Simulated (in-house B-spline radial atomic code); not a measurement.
## Binding energies in Sg XXXIV (Sg33+)

NIST's tabulated ground configuration is [Xe] 4f14 5d5; each binding energy is the energy of the ion with one electron taken from that subshell, relaxed, less that of the parent. Level of theory: Dirac-Hartree-Fock, average of configuration, Fermi nucleus of rms radius 5.96664 fm; calculated with a B-spline radial code for spherical atoms. Energies include first-order Breit, QED and recoil terms.

```json
{"subshell": "1s", "X-ray name": "K", "binding energy (eV)": "165781", "-ε (eV)": "167115.4", "relaxation (eV)": "104.5"}
{"subshell": "2s", "X-ray name": "L1", "binding energy (eV)": "33864.2", "-ε (eV)": "34106.8", "relaxation (eV)": "55.7"}
{"subshell": "2p1/2", "X-ray name": "L2", "binding energy (eV)": "32832.2", "-ε (eV)": "33087.7", "relaxation (eV)": "62.9"}
{"subshell": "2p3/2", "X-ray name": "L3", "binding energy (eV)": "24962.9", "-ε (eV)": "25110.6", "relaxation (eV)": "53.0"}
{"subshell": "3s", "X-ray name": "M1", "binding energy (eV)": "9763.9", "-ε (eV)": "9831.7", "relaxation (eV)": "26.4"}
{"subshell": "3p1/2", "X-ray name": "M2", "binding energy (eV)": "9288.6", "-ε (eV)": "9359.0", "relaxation (eV)": "28.4"}
{"subshell": "3p3/2", "X-ray name": "M3", "binding energy (eV)": "7392.2", "-ε (eV)": "7435.8", "relaxation (eV)": "23.3"}
{"subshell": "4s", "X-ray name": "N1", "binding energy (eV)": "3448", "-ε (eV)": "3467.4", "relaxation (eV)": "8.0"}
{"subshell": "4p1/2", "X-ray name": "N2", "binding energy (eV)": "3222.9", "-ε (eV)": "3242.4", "relaxation (eV)": "8.3"}
{"subshell": "4p3/2", "X-ray name": "N3", "binding energy (eV)": "2683.1", "-ε (eV)": "2694.2", "relaxation (eV)": "6.2"}
{"subshell": "4f5/2", "X-ray name": "N6", "binding energy (eV)": "1785.1", "-ε (eV)": "1793.1", "relaxation (eV)": "7.5"}
{"subshell": "4f7/2", "X-ray name": "N7", "binding energy (eV)": "1758.8", "-ε (eV)": "1765.9", "relaxation (eV)": "7.1"}
{"subshell": "5s", "X-ray name": "O1", "binding energy (eV)": "1529.7", "-ε (eV)": "1534.6", "relaxation (eV)": "1.3"}
{"subshell": "5p1/2", "X-ray name": "O2", "binding energy (eV)": "1424.5", "-ε (eV)": "1429.2", "relaxation (eV)": "1.3"}
{"subshell": "5p3/2", "X-ray name": "O3", "binding energy (eV)": "1255.7", "-ε (eV)": "1258.1", "relaxation (eV)": "0.9"}
{"subshell": "5d", "X-ray name": "O4,5", "binding energy (eV)": "1085.9", "-ε (eV)": "1087.3", "relaxation (eV)": "0.8"}
```

Relaxation = -ε minus the binding energy without Breit, QED and recoil terms.

Emission lines follow as differences of binding energies, with λ = 12398.42 eV·Å / E:

```json
{"line": "K-L3", "holes": "1s → 2p3/2", "energy (eV)": "140818.5", "wavelength (Å)": "0.088045"}
{"line": "K-L2", "holes": "1s → 2p1/2", "energy (eV)": "132949.2", "wavelength (Å)": "0.093257"}
{"line": "K-M3", "holes": "1s → 3p3/2", "energy (eV)": "158389.2", "wavelength (Å)": "0.078278"}
{"line": "L1-M3", "holes": "2s → 3p3/2", "energy (eV)": "26472.0", "wavelength (Å)": "0.46836"}
{"line": "L3-M1", "holes": "2p3/2 → 3s", "energy (eV)": "15199.0", "wavelength (Å)": "0.81574"}
```

Question: What screening constant σ does Moseley's law, E = (3/4)·13.6057 eV·(Z - σ)², need for K-L3?

Answer: σ = -11.47.

Moseley's non-relativistic formula needs a falling, then negative, screening constant for heavy elements, because relativity binds the 1s electron more strongly than the formula allows.

Question: What does it cost to remove both a 2p1/2 and a 4f7/2 electron?

Answer: 34676 eV, which is 85.43 eV more than the two single binding energies together.

Question: What does it cost to remove both a 4f7/2 and a 5s electron?

Answer: 3342.3 eV, which is 53.83 eV more than the two single binding energies together.

Question: What does it cost to remove both a 2s and a 2p1/2 electron?

Answer: 67148 eV, which is 451.9 eV more than the two single binding energies together.

Run times: 26 timed runs behind this took 0.95 to 1.2 s of wall time each (median 0.99 s), on one thread (processor not recorded).
